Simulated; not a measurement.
HClF₂OSi (SMILES O[Si](F)(F)Cl), singlet, geometry from GFN2-xTB.

The program was given this input:
Input:
```yaml
crystal:
  periodic: [false, false, false]
  atoms:
    - {symbol: O, position_ang: [1.63775832, -0.46100503, -0.44317007]}
    - {symbol: Si, position_ang: [0.12050648, -0.26971536, 0.02240933]}
    - {symbol: F, position_ang: [-0.06135595, -0.77015572, 1.52532272]}
    - {symbol: F, position_ang: [-0.68454838, -1.33585848, -0.82739633]}
    - {symbol: Cl, position_ang: [-0.61542772, 1.55335646, -0.17417586]}
    - {symbol: H, position_ang: [2.38625293, 0.01112302, -0.08871797]}
basis:
  gaussian:
    orbitals: cc-pV_D+d_Z.json
magnetization: {spin_polarized: false}
correlation: {method: mp2}
```
The basis file holds cc-pV(D+d)Z in the JSON format of the Basis Set Exchange.

Question: Estimate the number of basis functions that MP2/cc-pV(D+d)Z returns for this input.

Answer: 93

Question: Estimate the MP2 correlation energy that MP2/cc-pV(D+d)Z returns for this input.

Answer: -0.7848 Eh

Question: What total energy does MP2/cc-pV(D+d)Z give?

Answer: -1023.795377 Ha
